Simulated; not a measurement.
Reactions of C2H8N2Si, SMILES `CNC(=N)[SiH3]`.

Computed with an electronic-structure code on PBE0-D4/def2-TZVP structures; ΔE is electronic, products minus reactants. CCSD(T)/CBS is the MP2 limit (def2-TZVPP, def2-QZVPP) plus CCSD(T) − MP2 in def2-TZVPP, frozen cores. This one scheme is used for every species, atoms too. For atomizations the MP2-based limit and the directly extrapolated one differ by several kJ/mol either way, and by 10 to 25 for some Ge, Se and Sn compounds, so smaller differences from it don't rank the levels. DFT in def2-TZVPP. B3LYP here is the variant with VWN-RPA as its local correlation; programs differ in this. Open shells (•) are unrestricted, without spin–orbit coupling. Spin–orbit coupling would lower the free atoms: a little for C, Si. Elements past krypton have def2 core potentials. For I outer-core shells are correlated without core-valence functions, so the limit isn't a true one: a few kJ/mol of doubt a bond, and 10 to 20 or more in all where bonds break to atoms. Each species was taken in one conformer, which may not be the lowest. Close contacts that the SMILES don't draw, and that count in the energies: Si···N 2.37 Å in `NC1NC[SiH2]1`.

| reaction | CCSD(T)/CBS(def2) (kJ/mol) |
| --- | --- |
| `CNC(=N)[SiH3]` + `C=C(O)F` → `C=C(F)O[SiH3]` + `CNC=N` | ? |
| `CNC(=N)[SiH3]` + H₂ → `CNC=N` + SiH₄ | ? |
| `CNC(=N)[SiH3]` → `C=N[SiH2]NC` | -88 |
| `CNC(=N)[SiH3]` + HI → `N=C([SiH3])I` + CH₃NH₂ | 36 |
| `CNC(=N)[SiH3]` → `NC1NC[SiH2]1` | 61 |
| `CNC(=N)[SiH3]` → `NC/N=C/[SiH3]` | 58 |
| `CNC(=N)[SiH3]` + `C#CS[SiH3]` → `[SiH3]C#CS[SiH3]` + `CNC=N` | -48 |
| `CNC(=N)[SiH3]` → 2 C• + 8 H• + 2 N• + Si• | ? |
| `CNC(=N)[SiH3]` → `C=NCN[SiH3]` | -4 |

Fill in the missing values. (An estimate is asked.)

Computed: `CNC(=N)[SiH3]` + `C=C(O)F` → `C=C(F)O[SiH3]` + `CNC=N`: -90.3 kJ/mol; `CNC(=N)[SiH3]` + H₂ → `CNC=N` + SiH₄: -25.6 kJ/mol; `CNC(=N)[SiH3]` → 2 C• + 8 H• + 2 N• + Si•: +4681.1 kJ/mol.

Largest T1 diagnostic: 0.014, for `CNC(=N)[SiH3]`.

Wall times of runs on species here (2 to 13 atoms): PBE0-D4/def2-TZVPP single point (15 runs), 0.05 to 4.6 s each on 2 to 4 threads; CCSD(T)/def2-QZVPP single point (3 runs), 0.15 to 12 s each on 2 threads; MP2/def2-QZVPP single point (12 runs), 4.9 to 59 s each on 2 to 4 threads; PBE0-D4/def2-TZVP relaxation (15 runs), 0.15 to 52 s each on 2 to 4 threads; PBE0-D4/def2-TZVP vibrational analysis (10 runs), 0.15 s to 3.9 min each on 2 to 4 threads; CCSD(T)/def2-TZVPP single point (15 runs), 0.1 s to 4.6 min each on 2 to 4 threads. They ran on Arm Neoverse V1 or Arm Neoverse V2 (where recorded). Some hosts were shared, and the program was a development build.
